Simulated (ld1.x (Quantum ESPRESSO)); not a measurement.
# Configuration tests for Am (TM semilocal)

- Element: Am (Z = 95)
- Generator: ld1.x (Quantum ESPRESSO) 7.5
- Type: norm-conserving Troullier–Martins (semilocal form)
- Functional: LDA (PZ)
- Relativity: scalar-relativistic
- Frozen core: [Xe] 4f14
- Valence charge: 27
- Reference configuration: 5d10 5f7 6s2 6p6 6d0 7s1.5 7p0 (charge +0.5)
- Partial waves: 6s (bound): rc 1.55 bohr; 6p (bound): rc 1.95 bohr; 5f (bound): rc 1.70 bohr; 5d (bound): rc 1.35 bohr
- Local potential: the d channel
- Core correction: a·sin(br)/r model core, default radius (core density twice the valence density)

Occupied shells without a wave of their own: 7s. They enter only through the test configuration that unscreens the potential, and ld1.x also counts them in the model core charge.

Energies are relative to the spin-unpolarised reference configuration 5d10 5f7 6s2 6p6 6d0 7s1.5 7p0; without spin polarisation the order of configurations can differ from experiment. Spin-polarised rows fill each open shell by Hund’s rule, majority spin first. Not all tests gave a result: 1 of 9 tests not solved or not reliable. Left out of the table: 5d10 5f7 6s2 6p6 6d0 7s0 7p1 (solver errors, printed error -2.5 eV).

ld1.x takes every shell without a wave as core, so the model core holds the 7s electrons as well and exchange and correlation see them twice. This cancels in the reference configuration, but the file is broken for other ones, and its errors say nothing about a proper core correction.

```csv
valence configuration,charge,ΔE all-electron (eV),error AE − PS (meV)
5d10 5f7 6s2 6p6 6d0 7s2 7p0,0,-2.664,+18
5d10 5f7 6s2 6p6 6d0 7s1 7p0,+1,3.982,-86
5d10 5f7 6s2 6p6 6d0 7s0 7p0,+2,16.121,-569
5d10 5f7 6s2 6p5 6d0 7s2 7p0,+1,25.020,+12
5d10 5f5 6s2 6p6 6d0 7s0 7p0,+4,76.332,-968
5d9 5f7 6s2 6p6 6d0 7s2 7p0,+1,115.338,-287
5d10 5f7 6s2 6p6 6d0 7s1.5 7p0 (spin-polarised),+0.5,-5.871,+360
5d10 5f7 6s2 6p6 6d0 7s2 7p0 (spin-polarised),0,-8.356,+383
```

Levels in the configuration 5d10 5f7 6s2 6p6 6d0 7s0 7p0:

| level | all-electron (eV) | pseudo (eV) |
| --- | --- | --- |
| 5d | -124.789 | -125.122 |
| 5f | -16.294 | -16.591 |
| 6s | -64.828 | -65.095 |
| 6p | -36.730 | -36.981 |

Timing: the run behind this took 3.2 s of wall time on one thread (processor not recorded).
